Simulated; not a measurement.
Values are calculated unless marked as measured or tabulated.
Neutral flerovium, configuration [Rn] 5f14 6d10 7s2 7p1.5 7d0.5 (fractional occupations, a model configuration).

Code: a radial shooting solver on a logarithmic mesh with Libxc functionals. Model: scalar-relativistic Kohn-Sham, RPBE, spin-polarised, spherical densities, finite nucleus; open shells are filled with parallel spins first (spin-orbit coupling, left out, can overturn this in heavy ions); Fermi nuclear charge, rms radius 6.1 fm (estimated from 0.836 A^(1/3) + 0.57 fm).

Energy parts (hartree):
part                        energy
total                  -49232.1629
kinetic                 66232.8966
electron-nucleus      -132152.6300
Hartree                 17395.4188
exchange-correlation     -707.8484

Orbitals (lengths in bohr, moments of r in powers of bohr):
| orbital | occ. | eigenvalue (hartree) | <r> | <1/r> |
|---|---|---|---|---|
| 1s up | 1 | -7417.315 | 0.009468 | 196.3 |
| 1s down | 1 | -7417.315 | 0.009468 | 196.3 |
| 2s up | 1 | -1523.857 | 0.03979 | 46.34 |
| 2s down | 1 | -1523.857 | 0.03979 | 46.34 |
| 2p up | 3 | -1129.446 | 0.04059 | 32.17 |
| 2p down | 3 | -1129.446 | 0.04059 | 32.17 |
| 3s up | 1 | -410.3412 | 0.1042 | 16.41 |
| 3s down | 1 | -410.3410 | 0.1042 | 16.41 |
| 3p up | 3 | -305.4079 | 0.1145 | 12.60 |
| 3p down | 3 | -305.4077 | 0.1145 | 12.60 |
| 3d up | 5 | -244.1007 | 0.1059 | 11.29 |
| 3d down | 5 | -244.1006 | 0.1059 | 11.29 |
| 4s up | 1 | -118.3772 | 0.2221 | 7.157 |
| 4s down | 1 | -118.3770 | 0.2221 | 7.157 |
| 4p up | 3 | -84.45815 | 0.2510 | 5.741 |
| 4p down | 3 | -84.45791 | 0.2510 | 5.741 |
| 4d up | 5 | -61.15226 | 0.2595 | 5.123 |
| 4d down | 5 | -61.15203 | 0.2595 | 5.123 |
| 4f up | 7 | -39.84839 | 0.2458 | 4.755 |
| 4f down | 7 | -39.84816 | 0.2458 | 4.755 |
| 5s up | 1 | -31.34913 | 0.4371 | 3.396 |
| 5s down | 1 | -31.34871 | 0.4371 | 3.396 |
| 5p up | 3 | -20.01806 | 0.5083 | 2.749 |
| 5p down | 3 | -20.01769 | 0.5083 | 2.749 |
| 5d up | 5 | -11.47367 | 0.5719 | 2.352 |
| 5d down | 5 | -11.47315 | 0.5718 | 2.352 |
| 6s up | 1 | -6.04404 | 0.8828 | 1.561 |
| 6s down | 1 | -6.04290 | 0.8829 | 1.561 |
| 5f up | 7 | -3.69612 | 0.6724 | 1.925 |
| 5f down | 7 | -3.69540 | 0.6724 | 1.925 |
| 6p up | 3 | -2.92646 | 1.106 | 1.195 |
| 6p down | 3 | -2.92592 | 1.105 | 1.195 |
| 6d up | 5 | -0.71152 | 1.547 | 0.8370 |
| 6d down | 5 | -0.70454 | 1.534 | 0.8432 |
| 7s up | 1 | -0.65304 | 2.161 | 0.5922 |
| 7s down | 1 | -0.62906 | 2.139 | 0.5999 |
| 7p up | 1.5 | -0.19050 | 3.379 | 0.3695 |
| 7d up | 0.5 | -0.01797 | 12.95 | 0.09352 |

The highest occupied level is 7d up at -0.489 eV. The density falls to 0.001 e/bohr^3 at r = 4.59 bohr. Summed over all electrons, <r^2> = 179.8 bohr^2, which gives a Langevin (diamagnetic) susceptibility term of -142 x 10^-6 cm^3/mol. The electron density at the nucleus is 4.893e+07 e/bohr^3 (large components only). Spin moment in Bohr magnetons: 2. The spin density at the nucleus is -98.2 e/bohr^3 (1s -2.2, 2s 1.1, 3s 0.5, 4s 0.0, 5s 0.7, 6s 3.1, 7s -101.4).

Empty levels of this run are not shown, since the potential may be unsettled where no density lies.

Run time: the calculation behind this took 0.81 s of wall time on one thread of Intel Xeon Platinum 8375C. The host was shared with other jobs.
